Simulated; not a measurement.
Exchange energies: the exact (Fock) value of the Kohn-Sham orbitals and density-functional approximations, as 100 (|E| - |E exact|)/|E exact|, negative where the magnitude is too small. Species: In2+ [Kr] 4d10 5s1; Es63+ [Kr]. Calculated with a radial shooting solver on a logarithmic mesh with Libxc functionals: non-relativistic Kohn-Sham, exchange-only LDA, spin-polarised, spherical densities, point nucleus. Every spin shell is full or empty, so the densities are truly spherical. Functionals are evaluated on that one density, not self-consistently.

functional	In2+	Es63+
exact (hartree)	-153.215	-334.120
LDA	-4.89	-4.68
PBEsol	-2.27	-2.15
revPBE	-0.28	-0.23
RPBE	-0.22	-0.18
PW91	0.00	+0.02
WC	-0.86	-0.80
SOGGA	-2.29	-2.17
r2SCAN	-0.09	-0.18
MS2	-0.58	-0.62
Tao-Mo	-0.80	-0.82

Timing: of two timed runs behind this, the shorter needed 0.23 s of wall time and the longer 0.3 s, on one thread (processor not recorded).
